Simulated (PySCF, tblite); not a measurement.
Species: C4H8OSSi.
Z-matrix (Å and degrees, GFN2-xTB geometry), rows numbered from 1:
```
C 
C   1  1.3228
Si  2  1.8749  1  122.94
O   3  1.6643  2   99.29  1   179.22
C   4  1.3104  3  126.21  2  -179.79
C   5  1.4926  4  114.96  3   179.94
S   5  1.6269  4  122.26  3    -0.09
H   1  1.0791  2  122.80  3   179.99
H   1  1.0775  2  121.36  3     0.00
H   2  1.0835  1  118.55  3   180.00
H   3  1.4605  2  113.62  1    63.87
H   3  1.4610  2  113.60  1   -65.51
H   6  1.0898  5  109.65  4   -56.94
H   6  1.0854  5  110.33  4  -178.12
H   6  1.0902  5  109.55  4    60.97
```

The calculation used CAM-B3LYP/def2-SVPD in PySCF (dipole) on a GFN2-xTB geometry, gas phase.

Take the most abundant isotopes and a rigid rotor. The values belong to one conformer with, in the numbering `[CH2:1]=[CH:2][SiH2:3][O:4][C:5]([CH3:6])=[S:7]`, C1–C2–Si3–O4 179°, C2–Si3–O4–C5 180°, Si3–O4–C5–C6 180°.

Task: Give the principal moments of inertia and the rotational constants in MHz.

Result: Ia = 114.79, Ib = 575.81, Ic = 681.57 u·Å²; 505379 MHz·u·Å²/I gives A = 4403, B = 877.7, C = 741.5 MHz.

Task: Classify the top.

Result: A near-prolate asymmetric top: κ = (2 × 877.7 − 4403 − 741.5)/(4403 − 741.5) = -0.93.

Task: What does the inertial defect say?

Result: Not planar: Δ = Ic − Ia − Ib = -9.03 u·Å². For a rigid frame Δ = −2 Σ m c², so Σ m c² = 4.51 u·Å² lies off the ab plane, practically all of it from hydrogen. The atom farthest from that plane is 1.22 Å away.

Task: Give the coordinates in the principal-axis frame, origin at the centre of mass.

Result: The sense of each axis is arbitrary; atoms in the order of the calculation.
```json
{"atom": "C1", "mass (u)": "12.000", "a (Å)": "-3.811", "b (Å)": "-0.021", "c (Å)": "0.010"}
{"atom": "C2", "mass (u)": "12.000", "a (Å)": "-2.587", "b (Å)": "-0.522", "c (Å)": "-0.004"}
{"atom": "Si3", "mass (u)": "27.977", "a (Å)": "-1.047", "b (Å)": "0.548", "c (Å)": "-0.005"}
{"atom": "O4", "mass (u)": "15.995", "a (Å)": "0.111", "b (Å)": "-0.647", "c (Å)": "-0.003"}
{"atom": "C5", "mass (u)": "12.000", "a (Å)": "1.409", "b (Å)": "-0.467", "c (Å)": "0.001"}
{"atom": "C6", "mass (u)": "12.000", "a (Å)": "2.219", "b (Å)": "-1.721", "c (Å)": "0.003"}
{"atom": "S7", "mass (u)": "31.972", "a (Å)": "2.080", "b (Å)": "1.015", "c (Å)": "0.002"}
{"atom": "H8", "mass (u)": "1.008", "a (Å)": "-4.695", "b (Å)": "-0.639", "c (Å)": "0.010"}
{"atom": "H9", "mass (u)": "1.008", "a (Å)": "-3.981", "b (Å)": "1.043", "c (Å)": "0.022"}
{"atom": "H10", "mass (u)": "1.008", "a (Å)": "-2.468", "b (Å)": "-1.599", "c (Å)": "-0.016"}
{"atom": "H11", "mass (u)": "1.008", "a (Å)": "-0.894", "b (Å)": "1.354", "c (Å)": "1.203"}
{"atom": "H12", "mass (u)": "1.008", "a (Å)": "-0.893", "b (Å)": "1.350", "c (Å)": "-1.217"}
{"atom": "H13", "mass (u)": "1.008", "a (Å)": "1.944", "b (Å)": "-2.333", "c (Å)": "0.862"}
{"atom": "H14", "mass (u)": "1.008", "a (Å)": "3.278", "b (Å)": "-1.486", "c (Å)": "0.040"}
{"atom": "H15", "mass (u)": "1.008", "a (Å)": "2.000", "b (Å)": "-2.298", "c (Å)": "-0.896"}
```

Task: List the rotational levels J(Ka,Kc) to J = 4 (K).

Result: Above 0(0,0), as E/k:
J = 1: 1(0,1) 0.078, 1(1,1) 0.247, 1(1,0) 0.253
J = 2: 2(0,2) 0.233, 2(1,2) 0.396, 2(1,1) 0.415, 2(2,1) 0.923, 2(2,0) 0.923
J = 3: 3(0,3) 0.465, 3(1,3) 0.619, 3(1,2) 0.658, 3(2,2) 1.156, 3(2,1) 1.157, 3(3,1) 2.018, 3(3,0) 2.018
J = 4: 4(0,4) 0.774, 4(1,4) 0.916, 4(1,3) 0.982, 4(2,3) 1.467, 4(2,2) 1.469, 4(3,2) 2.330, 4(3,1) 2.330, 4(4,1) 3.536, 4(4,0) 3.536
The levels of one J sum to (2J + 1)J(J + 1)(A + B + C)/3.

Task: Which lines would a microwave search look for?

Result: The dipole components are |μa| = 1.76 D, |μb| = 1.94 D, |μc| = 0.01 D. Intensities carry the squares of the components, which stand as 0.82 : 1.00 : 0.00 (a : b : c). Some lines, for components of 0.1 D or more:

```json
{"type": "a", "branch": "R", "J(Ka,Kc)": "1(0,1) ← 0(0,0)", "MHz": "1619", "lower level (cm⁻¹)": "0.000"}
{"type": "a", "branch": "R", "J(Ka,Kc)": "2(1,2) ← 1(1,1)", "MHz": "3102", "lower level (cm⁻¹)": "0.172"}
{"type": "b", "branch": "Q", "J(Ka,Kc)": "2(1,1) ← 2(0,2)", "MHz": "3801", "lower level (cm⁻¹)": "0.162"}
{"type": "a", "branch": "R", "J(Ka,Kc)": "3(1,3) ← 2(1,2)", "MHz": "4651", "lower level (cm⁻¹)": "0.275"}
{"type": "b", "branch": "R", "J(Ka,Kc)": "3(1,3) ← 2(0,2)", "MHz": "8044", "lower level (cm⁻¹)": "0.162"}
{"type": "a", "branch": "R", "J(Ka,Kc)": "5(3,2) ← 4(3,1)", "MHz": "8110", "lower level (cm⁻¹)": "1.619"}
{"type": "a", "branch": "R", "J(Ka,Kc)": "5(1,4) ← 4(1,3)", "MHz": "8419", "lower level (cm⁻¹)": "0.682"}
{"type": "b", "branch": "Q", "J(Ka,Kc)": "3(2,1) ← 3(1,2)", "MHz": "10392", "lower level (cm⁻¹)": "0.457"}
{"type": "b", "branch": "R", "J(Ka,Kc)": "5(1,5) ← 4(0,4)", "MHz": "10699", "lower level (cm⁻¹)": "0.538"}
{"type": "b", "branch": "Q", "J(Ka,Kc)": "4(2,3) ← 4(1,4)", "MHz": "11467", "lower level (cm⁻¹)": "0.637"}
{"type": "b", "branch": "R", "J(Ka,Kc)": "2(2,1) ← 1(1,0)", "MHz": "13949", "lower level (cm⁻¹)": "0.176"}
{"type": "b", "branch": "R", "J(Ka,Kc)": "4(3,1) ← 3(2,2)", "MHz": "24452", "lower level (cm⁻¹)": "0.803"}
{"type": "b", "branch": "R", "J(Ka,Kc)": "5(3,2) ← 4(2,3)", "MHz": "26089", "lower level (cm⁻¹)": "1.019"}
{"type": "b", "branch": "R", "J(Ka,Kc)": "5(4,2) ← 4(3,1)", "MHz": "33249", "lower level (cm⁻¹)": "1.619"}
{"type": "b", "branch": "R", "J(Ka,Kc)": "5(5,0) ← 4(4,1)", "MHz": "40434", "lower level (cm⁻¹)": "2.458"}
```

Its GFN2-xTB frequencies are all real (lowest 45 cm⁻¹). No vibrational averaging or centrifugal distortion is included, and the geometry carries the error of its method. A rigid rotor knows nothing of internal rotation, which can split or shift real lines.

Wall-clock times with 15 atoms in the input: TDDFT CAM-B3LYP/def2-SVPD in PySCF, 2.4 min on one thread of Intel Xeon at 2.5 GHz. The hosts were shared with other jobs, which can slow a run.
